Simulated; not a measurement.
The numbers below are computed, except where a source is named.
Ionisation ladder of seaborgium, from Sg I to Sg XV. Each ion is in the ground configuration listed by NIST, and IE = E(next ion) - E(this ion). Code: a radial shooting solver on a logarithmic mesh with Libxc functionals. Model: non-relativistic Kohn-Sham, LDA (Slater exchange, Perdew-Wang correlation), spin-unpolarised, spherical densities, point nucleus; relativity is left out, which matters for an element this heavy.

| species | configuration | IE, Delta-SCF (eV) | <r> HOMO (bohr) | IE, NIST (eV) | kind | error (eV) |
|---|---|---|---|---|---|---|
| Sg I | [Rn] 5f14 6d4 7s2 | 10.772 | 3.80 | 7.8 | semi-emp. | +2.972 |
| Sg II | [Rn] 5f14 6d3 7s2 | 14.303 | 3.38 | 17.1 | semi-emp. | -2.797 |
| Sg III | [Rn] 5f14 6d3 7s1 | 20.803 | 3.19 | 25.8 | semi-emp. | -4.997 |
| Sg IV | [Rn] 5f14 6d3 | 36.461 | 1.92 | 35.5 | semi-emp. | +0.961 |
| Sg V | [Rn] 5f14 6d2 | 48.200 | 1.84 | 47.2 | semi-emp. | +1.000 |
| Sg VI | [Rn] 5f14 6d1 | 60.592 | 1.77 | 59.3 | semi-emp. | +1.292 |
| Sg VII | [Rn] 5f14 | 124.28 | 1.40 | 109 | theory | +15.3 |
| Sg VIII | [Rn] 5f13 | 147.47 | 1.37 | 122 | theory | +25.5 |
| Sg IX | [Rn] 5f12 | 171.54 | 1.33 | 152 | theory | +19.5 |
| Sg X | [Rn] 5f11 | 196.43 | 1.30 | 170 | theory | +26.4 |
| Sg XI | [Rn] 5f10 | 222.11 | 1.27 | 200 | theory | +22.1 |
| Sg XII | [Rn] 5f9 | 248.53 | 1.25 | 224 | theory | +24.5 |
| Sg XIII | [Rn] 5f8 | 275.66 | 1.22 | 251 | theory | +24.7 |
| Sg XIV | [Rn] 5f7 | 303.48 | 1.20 | 285 | theory | +18.5 |
| Sg XV | [Rn] 5f6 | 331.95 | 1.18 | 306 | theory | +26.0 |

Reference values: NIST Atomic Spectra Database (exp. = measured, semi-emp. = semi-empirical, theory = theoretical value adopted there). The ionisation energy per charge of the ion left behind rises most, in proportion, at Sg VII ([Rn] 5f14), from 10.099 to 17.754 eV. Against the entries that are not theoretical the mean signed error is +1.6 % and the largest +38.1 %. Relativity is left out here, which matters for elements this heavy. Spin polarisation and multiplet splitting are left out, so open shells lie too high by an amount that depends on their filling.

Beside tabulated values, note that spin-unpolarised runs miss the spin-polarisation part of the exchange energy of open shells.

Run times: 16 timed runs behind this needed 0.12 to 0.15 s of wall time each (median 0.13 s), on one thread (processor not recorded).
